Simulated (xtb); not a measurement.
All values below come from xtb 6.7.1 with GFN2-xTB.

```
xtb start.xyz --ohess tight --gfn 2 --chrg 0 --uhf 0 --iterations 400

# start.xyz
4

B     -0.243579     0.051333    -0.676338
Br     1.763686    -0.065688    -0.621435
H     -0.709473     0.998655    -0.122175
H     -0.810634    -0.984300    -0.510640
```

Output:

```
[...]
   gradient norm :     0.0000503 Eh/α   predicted    -0.1682984E-07 (   5.99%)
   *** GEOMETRY OPTIMIZATION CONVERGED AFTER 11 ITERATIONS ***
  Final Singlepoint                |
           -------------------------------------------------

          ...................................................
          :                      SETUP                      :
          :.................................................:
          :  # basis functions                  16          :
          :  # atomic orbitals                  15          :
          :  # shells                            7          :
          :  # electrons                        12          :
          :  max. iterations                   400          :
          :  Hamiltonian                  GFN2-xTB          :
          :  restarted?                      false          :
          :  GBSA solvation                  false          :
          :  PC potential                    false          :
          :  electronic temp.          300.0000000     K    :
          :  accuracy                    1.0000000          :
          :  -> integral cutoff          0.2500000E+02      :
          :  -> integral neglect         0.1000000E-07      :
          :  -> SCF convergence          0.1000000E-05 Eh   :
          :  -> wf. convergence          0.1000000E-03 e    :
          :  Broyden damping             0.4000000          :
          :  net charge                          0          :
          :  unpaired electrons                  0          :
          ...................................................

 iter      E             dE          RMSdq      gap      omega  full diag
   1     -6.4001391 -0.640014E+01  0.776E-05    3.53       0.0  T
   2     -6.4001391 -0.120348E-11  0.523E-05    3.53     956.0  T
   3     -6.4001391 -0.595080E-13  0.388E-05    3.53    1287.2  T

   *** convergence criteria satisfied after 3 iterations ***

         #    Occupation            Energy/Eh            Energy/eV
      -------------------------------------------------------------
         1        2.0000           -0.8468835             -23.0449
         2        2.0000           -0.5463057             -14.8657
         3        2.0000           -0.4926714             -13.4063
         4        2.0000           -0.4815546             -13.1038
         5        2.0000           -0.4523704             -12.3096
         6        2.0000           -0.4230127             -11.5108 (HOMO)
         7                         -0.2932554              -7.9799 (LUMO)
         8                         -0.0903155              -2.4576
         9                          0.0217541               0.5920
        10                          0.0231190               0.6291
        11                          0.0324125               0.8820
       ...                                ...                  ...
        15                          0.8515731              23.1725
      -------------------------------------------------------------
                  HL-Gap            0.1297573 Eh            3.5309 eV
             Fermi-level           -0.3581340 Eh           -9.7453 eV


         :::::::::::::::::::::::::::::::::::::::::::::::::::::
         ::                     SUMMARY                     ::
         :::::::::::::::::::::::::::::::::::::::::::::::::::::
         :: total energy              -6.365016307309 Eh    ::
         :: gradient norm              0.000048970991 Eh/a0 ::
         :: HOMO-LUMO gap              3.530876656338 eV    ::
         ::.................................................::
         :: SCC energy                -6.400139126460 Eh    ::
         :: -> isotropic ES            0.025000024766 Eh    ::
         :: -> anisotropic ES         -0.001124557179 Eh    ::
         :: -> anisotropic XC         -0.014109828696 Eh    ::
         :: -> dispersion             -0.001299976313 Eh    ::
         :: repulsion energy           0.035122819151 Eh    ::
         :: add. restraining           0.000000000000 Eh    ::
         :: total charge              -0.000000000000 e     ::
         :::::::::::::::::::::::::::::::::::::::::::::::::::::

           -------------------------------------------------
          |                Numerical Hessian                |
           -------------------------------------------------
step length          :   0.00500
SCC accuracy         :   0.30000
Hessian scale factor :   1.00000
frozen atoms in %    :   0.00000    0
RMS gradient         :   0.00005
estimated CPU  time      0.00 min
estimated wall time      0.00 min

writing file <hessian>.

 projected vibrational frequencies (cm⁻¹)
eigval :       -0.00    -0.00    -0.00     0.00     0.00     0.00
eigval :      738.74   803.90   858.21  1193.89  2643.09  2689.47
           -------------------------------------------------
          |                Property Printout                |
           -------------------------------------------------

    * Orbital Energies and Occupations

         #    Occupation            Energy/Eh            Energy/eV
      -------------------------------------------------------------
         1        2.0000           -0.8468834             -23.0449
         2        2.0000           -0.5463057             -14.8657
         3        2.0000           -0.4926715             -13.4063
         4        2.0000           -0.4815546             -13.1038
         5        2.0000           -0.4523703             -12.3096
         6        2.0000           -0.4230126             -11.5108 (HOMO)
         7                         -0.2932555              -7.9799 (LUMO)
         8                         -0.0903154              -2.4576
         9                          0.0217542               0.5920
        10                          0.0231191               0.6291
        11                          0.0324126               0.8820
        12                          0.0728435               1.9822
        13                          0.2915629               7.9338
        14                          0.4023980              10.9498
        15                          0.8515732              23.1725
      -------------------------------------------------------------
                  HL-Gap            0.1297570 Eh            3.5309 eV
             Fermi-level           -0.3581340 Eh           -9.7453 eV

     #   Z          covCN         q      C6AA      α(0)
     1   5 B        2.728     0.321    16.736     6.853
     2  35 Br       0.850    -0.148   188.923    22.161
     3   1 H        0.939    -0.086     5.097     3.530
     4   1 H        0.939    -0.086     5.097     3.530

 Mol. C6AA /au·bohr⁶  :        499.387090
 Mol. C8AA /au·bohr⁸  :      22738.985278
 Mol. α(0) /au        :         36.074086

Wiberg/Mayer (AO) data.
largest (>0.10) Wiberg bond orders for each atom

 ---------------------------------------------------------------------------
     #   Z sym  total        # sym  WBO       # sym  WBO       # sym  WBO
 ---------------------------------------------------------------------------
     1   5 B    3.223 --     2 Br   1.247     3 H    0.988     4 H    0.988
     2  35 Br   1.251 --     1 B    1.247
Molecule has the following symmetry elements: (C2) 2*(sigma)
It seems to be the C2v point group
     3   1 H    0.993 --     1 B    0.988
     4   1 H    0.993 --     1 B    0.988
 ---------------------------------------------------------------------------

Topologies differ in total number of bonds
Writing topology from bond orders to xtbtopo.mol

molecular dipole:
                 x           y           z       tot (Debye)
 q only:       -0.328       0.010       0.036
   full:       -1.259       0.039       0.137       3.221
molecular quadrupole (traceless):
                xx          xy          yy          xz          yz          zz
 q only:       -1.388       0.033       0.311       0.725      -0.204       1.077
  q+dip:       -8.733       0.433       4.913       3.146       0.021       3.820
   full:       -8.406       0.310       3.308       3.232      -0.572       5.098

           -------------------------------------------------
          |                Geometry Summary                 |
           -------------------------------------------------

      molecular mass/u    :       92.7304373
   center of mass at/Å    :        1.3895658      -0.0427891      -0.6334668
  moments of inertia/u·Å² :        0.2106599E+01   0.4176766E+02   0.4387426E+02
rotational constants/cm⁻¹ :        0.8002296E+01   0.4036049E+00   0.3842260E+00

 * 3 selected distances

     #   Z          #   Z                                           value/Å
     1   5 B        2  35 Br                                      1.8418428 (max)
     1   5 B        3   1 H                                       1.1695772 (min)
     1   5 B        4   1 H                                       1.1695793

 * 2 distinct bonds (by element types)

   Z      Z             #   av. dist./Å        max./Å        min./Å
   1 H    5 B           2     1.1695783     1.1695793     1.1695772
   5 B   35 Br          1     1.8418428     1.8418428     1.8418428

           -------------------------------------------------
          |               Frequency Printout                |
           -------------------------------------------------
 projected vibrational frequencies (cm⁻¹)
eigval :       -0.00    -0.00    -0.00     0.00     0.00     0.00
eigval :      738.74   803.90   858.21  1193.89  2643.09  2689.47
 reduced masses (amu)
   1:  9.69   2: 72.82   3: 46.81   4: 43.22   5: 70.33   6:  3.86   7: 19.06   8:  3.52
   9:  3.19  10:  2.19  11:  1.36  12:  2.16
 IR intensities (km·mol⁻¹)
   1:  7.00   2:  0.25   3:  4.15   4:  4.81   5:  2.69   6:  1.30   7:  0.10   8:169.79
   9: 26.98  10: 82.96  11: 65.94  12: 68.02
 Raman intensities (Ä⁴*amu⁻¹)
   1:  0.00   2:  0.00   3:  0.00   4:  0.00   5:  0.00   6:  0.00   7:  0.00   8:  0.00
   9:  0.00  10:  0.00  11:  0.00  12:  0.00
 output can be read by thermo (or use thermo option).
 writing <g98.out> molden fake output.
 recommended (thermochemical) frequency scaling factor: 1.0
           -------------------------------------------------
          |             Thermodynamic Functions             |
           -------------------------------------------------

c2v symmetry found (for desy threshold:  0.10E+00) used in thermo

          ...................................................
          :                      SETUP                      :
          :.................................................:
          :  # frequencies                           6      :
          :  # imaginary freq.                       0      :
          :  linear?                             false      :
          :  only rotor calc.                    false      :
          :  symmetry                              c2v      :
          :  rotational number                       2      :
          :  scaling factor                  1.0000000      :
          :  rotor cutoff                   50.0000000 cm⁻¹ :
          :  imag. cutoff                  -20.0000000 cm⁻¹ :
          :.................................................:

    mode    ω/cm⁻¹     T·S(HO)/kcal·mol⁻¹    T·S(FR)/kcal·mol⁻¹   T·S(vib)
   ------------------------------------------------------------------------
   ------------------------------------------------------------------------

   temp. (K)  partition function   enthalpy   heat capacity  entropy
                                   cal/mol     cal/K/mol   cal/K/mol   J/K/mol
 298.15  VIB   1.07                  160.475      2.172      0.675
         ROT  0.237E+04              888.752      2.981     18.426
         INT  0.254E+04             1049.228      5.152     19.101
         TR   0.864E+27             1481.254      4.968     39.475
         TOT                        2530.4815    10.1206    58.5759   245.0815

       T/K    H(0)-H(T)+PV         H(T)/Eh          T*S/Eh         G(T)/Eh
   ------------------------------------------------------------------------
    298.15    0.403258E-02    0.243704E-01    0.278313E-01   -0.346085E-02
   ------------------------------------------------------------------------

         :::::::::::::::::::::::::::::::::::::::::::::::::::::
         ::                  THERMODYNAMIC                  ::
         :::::::::::::::::::::::::::::::::::::::::::::::::::::
         :: total free energy          -6.368477160910 Eh   ::
         ::.................................................::
         :: total energy               -6.365016307310 Eh   ::
         :: zero point energy           0.020337859225 Eh   ::
         :: G(RRHO) w/o ZPVE           -0.023798712825 Eh   ::
         :: G(RRHO) contrib.           -0.003460853599 Eh   ::
         :::::::::::::::::::::::::::::::::::::::::::::::::::::

optimized geometry written to: xtbopt.xyz

           -------------------------------------------------
          | TOTAL ENERGY               -6.365016307310 Eh   |
          | TOTAL ENTHALPY             -6.340645869164 Eh   |
          | TOTAL FREE ENERGY          -6.368477160910 Eh   |
          | GRADIENT NORM               0.000048970529 Eh/α |
          | HOMO-LUMO GAP               3.530868955208 eV   |
           -------------------------------------------------

------------------------------------------------------------------------
```

Cost: around 0.09 core-seconds (rough).
